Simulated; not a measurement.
Values are calculated unless marked as measured or tabulated.
All-electron atom: I+ in [Kr] 4d10 5s2 5p4. Level of theory: Dirac Kohn-Sham, exchange-only B88, spin-unpolarised, spherical densities, finite nucleus; open shells are shared between the two j in proportion to 2j + 1; Fermi nuclear charge, rms radius 4.75 fm (a radial shooting solver on a logarithmic mesh with Libxc functionals).

Radial electron density D(r) = 4 pi r^2 rho(r):

```
   r/bohr * D(r) (the largest magnitude, 88.6, reaches the edge; | marks zero)
 0.002577 |     *
 0.003437 |        *
 0.004584 |             *
 0.006114 |                   *
 0.008089 |                          *
  0.01079 |                                  *
  0.01439 |                                        *
  0.01919 |                                          *
  0.02539 |                                        *
  0.03387 |                                     *
  0.04517 |                                      *
  0.06025 |                                               *
  0.08036 |                                                      *
   0.1063 |                                                  *
   0.1418 |                                       *
   0.1891 |                                         *
   0.2523 |                                             *
   0.3338 |                                 *
   0.4452 |                *
   0.5938 |               *
    0.792 |               *
    1.056 |        *
    1.398 |   *
    1.864 |  *
    2.486 | *
    3.316 |*
    4.388 *
    5.852 *
    7.805 *
```

D(r) has 4 maxima, at r = 0.0192, 0.0843, 0.242, 0.697 bohr, and minima at 0.0373, 0.160, 0.510 bohr, inside which lie 2.02, 11.23, 28.97 electrons.

Run time: the run behind this took 0.2 s on one thread of Intel Xeon Platinum 8259CL. The host was shared with other jobs.
